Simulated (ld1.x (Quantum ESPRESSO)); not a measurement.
# Ac (Z = 89) TM: all-electron and pseudo phase curves

ld1.x (Quantum ESPRESSO) 7.5 input, shortened:

```
&input
   title='Ac', zed=89., rel=2, dft='PW91', iswitch=3,
   config='[Rn] 5f-2 6d1 7s2 7p0', rel_dist='average'
 /
 &inputp
   pseudotype=2, tm=.true., lloc=1,
   nlcc=.false.
 /
4
6S  1  0   2.00   0.00  2.15  2.15  0.0
6D  3  2   1.00   0.00  4.05  4.05  0.0
5F  4  3  -2.00   0.20  3.90  3.90  0.0
6P  2  1   6.00   0.00  2.85  2.85  0.0
 &test
   configts(1)='6s2 6p6 6d1 7s2 7p0'
 /
```

Open shells are filled in proportion to 2j + 1 (rel_dist='average').

Occupied shells without a wave of their own: 7s. They enter only through the test configuration that unscreens the potential.

The phase is arctan(r·u′/u) with u = r·R(r), unwrapped; energies in Ry, scanned from -5 to 5 Ry. A pole is an energy at which the radial function vanishes at the test radius. The pseudo phase is shifted by a multiple of π to meet the all-electron one at the reference energy, and phase errors are pseudo minus all-electron; the curves can meet again beyond the range given. Levels narrower than the energy grid can be missing from the lists of poles. n/a: not evaluated, since a narrow level or a reset projector energy made the automatic matching unsafe.

```tsv
channel	radius (bohr)	reference energy (Ry)	poles, all-electron	poles, pseudo	unbroken range about the reference energy with phases within 0.05 rad	phase error 1 Ry above the reference energy (rad)
s	4.39	-2.97	0.38, 3.71	-0.13, 1.51, 4.93	n/a	n/a
p1/2	4.39	-1.85	-1.83, 0.94, 4.43	-1.46, 1.01, 3.97	not even at the reference energy	-3.112
p3/2	4.39	-1.35	-1.32, 1.29, 4.98	-1.46, 1.01, 3.97	not even at the reference energy	-0.054
d3/2	4.39	-0.18	0.06, 2.52	0.07, 2.37	not even at the reference energy	-0.011
d5/2	4.39	-0.16	0.12, 2.62	0.13, 2.43	not even at the reference energy	-0.014
f5/2	4.39	0.20	0.04, 1.79, 4.74	-0.01, 1.04, 4.10	0.1 to 0.4	-0.327
f7/2	4.39	0.20	0.08, 1.81, 4.78	0.06, 1.05, 3.83	0.1 to 0.4	-0.342
```

A Bessel basis up to 400 Ry misses an occupied level by 1.41 Ry, so cutoffs and ghosts were not judged. The potential misses its own reference levels by up to 4.9 eV, so it is not fit for use.

Phases in the f5/2 channel:

```
E (Ry)  all-electron  pseudo
 -5.00         1.471   1.471
 -4.74         1.468   1.468
 -4.48         1.466   1.466
 -4.22         1.463   1.463
 -3.96         1.459   1.459
 -3.70         1.456   1.456
 -3.44         1.452   1.452
 -3.18         1.447   1.447
 -2.92         1.442   1.442
 -2.66         1.437   1.436
 -2.40         1.430   1.430
 -2.14         1.422   1.422
 -1.88         1.413   1.413
 -1.62         1.403   1.401
 -1.36         1.389   1.387
 -1.10         1.372   1.368
 -0.84         1.349   1.341
 -0.58         1.313   1.293
 -0.32         1.245   1.162
 -0.06         0.616  -1.397
  0.20        -1.850  -1.838
  0.46        -2.101  -2.250
  0.72        -2.858  -4.252
  0.98        -4.135  -4.674
  1.24        -4.496  -4.807
  1.50        -4.629  -4.916
  1.76        -4.706  -5.080
  2.02        -4.766  -5.523
  2.28        -4.828  -6.839
  2.54        -4.917  -7.451
  2.80        -5.112  -7.633
  3.06        -6.026  -7.718
  3.32        -7.368  -7.768
  3.58        -7.633  -7.804
  3.84        -7.728  -7.831
  4.10        -7.780  -7.854
  4.36        -7.816  -7.875
  4.62        -7.843  -7.897
  4.88        -7.867  -7.920
```

Run time: the calculation behind this took 11 s of wall time on one thread (processor not recorded).
